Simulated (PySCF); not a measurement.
**Fr2(OH)2 at several levels of theory**

Computed with PySCF 2.14.0 (density fitting, no spin-orbit coupling) at the geometry relaxed with PBE:

```xyz
6
Fr2(OH)2 (singlet)
Fr    0.0000    0.0000    2.1354
Fr    0.0000    0.0000   -2.1354
O     1.7083    0.0000    0.0000
H     2.6842    0.0000    0.0000
O    -1.7083    0.0000    0.0000
H    -2.6842    0.0000    0.0000
```

| level | basis | state | HOMO (eV) | gap (eV) | charge on Fr1 (e) | dipole about the centre of mass (D) | largest force component (eV/Å) |
| --- | --- | --- | --- | --- | --- | --- | --- |
| PBE | Fr CRENBL with ECP78, O def2-SVP, H def2-SVP | singlet | -3.64 | 2.67 | 0.45 | 0.00 | 0.05 |
| PBE0 | the same | singlet | -5.02 | 4.60 | 0.53 | 0.00 | 0.61 |
| B3LYP | the same | singlet | -4.79 | 4.14 | 0.51 | 0.00 | 0.50 |
| TPSS | the same | singlet | -3.63 | 2.84 | 0.48 | 0.00 | 0.08 |
| PBE | Fr CRENBL with ECP78, O def2-TZVP, H def2-TZVP | singlet | -3.87 | 2.94 | 0.67 | 0.00 | 0.48 |
| PBE | Fr cc-pVDZ-X2C, O x2c-SVPall, H x2c-SVPall | singlet | -3.72 | 2.69 | 0.45 | 0.00 | 0.15 |

Charges are Mulliken's, which hang on the basis. The relaxation used the grid (50, 194), these runs (75, 302) or, all-electron (x2c bases, spin-free X2C Hamiltonian), (99, 590).

(1) What does HF with Fr CRENBL with ECP78, O def2-SVP, H def2-SVP give here?

Answers

(1) state singlet, HOMO (eV) -8.77, gap (eV) 9.63, charge on Fr1 (e) 0.68, dipole about the centre of mass (D) 0.00, largest force component (eV/Å) 1.87. Time: 4.7 s on 2 threads of Intel(R) Xeon(R) Platinum 8488C (Sapphire Rapids) (shared host), from an already converged density.
